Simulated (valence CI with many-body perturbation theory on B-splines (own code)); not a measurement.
Ra57+ in brief

Level of theory: valence CI with perturbative core correlation (CI+MBPT): three valence electrons over a frozen Dirac-Fock core [Ar] 3d10, a basis of 11 s, 11 p, 10 d, 8 f, 5 g, 2 h functions for each j, with the one-electron correlation potential Σ1, the two-electron term Σ2, the three-electron term Σ3, Breit, model QED; selected CI, second order for the rest, scaled by the run's own slope (own B-spline code, finite nucleus).

The last digits are not significant, and no measured levels were compared; by estimate large intervals hold to a few tenths of a per cent, small ones and those within an open d or f shell to about a per cent.

Levels are named by their leading jj configuration (3d3/2^4 stands for four electrons in 3d with j = 3/2), which in mixed levels can hold well under half, so a name can repeat and another be missing.

Rates and lifetimes use the calculated energies. Strong lines usually hold to 10 to 20 %, long lifetimes can be off by a factor of two.

(1) What is the ground level?

(2) Among levels below 101.10 Ry, which E1 lines absorb most strongly from the ground level?

(3) Where does the other parity begin?

(4) How well does LS coupling describe the low levels?

(5) Name the longest-lived excited levels whose lifetime is computed, and their main decay.

(6) What is the ionisation energy?

Answers

(1) (4s^2 4p1/2) J=1/2, composition 100 % 4s2 4p 2P°, g = 0.655.

(2) to (4s^2 4d3/2) J=3/2 at 2.688 nm, f = 0.922; to (4s 4p1/2 4p3/2) J=3/2 at 3.164 nm, f = 0.481; to (4s 4p1/2 4p3/2) J=1/2 at 3.145 nm, f = 0.423.

(3) At (4s 4p1/2^2) J=1/2, 9.95 Ry.

(4) Among the lowest 20 levels the leading LS term, summed over configurations, holds 66 % on average. For single configurations the figures are 65 % in LS and 98 % in jj coupling. Terms mix most in the J = 3/2 level at 43.93 Ry, where the leading one holds 32 %.

(5) (4s 4p3/2 4d5/2) J=9/2 at 63.58 Ry lives 13.8 ns, mostly by M1 to (4s 4p1/2 4d5/2) J=7/2; (4s^2 4p3/2) J=3/2 at 18.25 Ry lives 5.95 ns, mostly by E1 to (4s 4p1/2^2) J=1/2.

(6) 3763.7 eV; NIST lists 3762 ± 6 eV (theoretical).

The calculation behind this took 86 s of wall time on one thread of Arm Neoverse V2. The host was shared, so the time is rough.
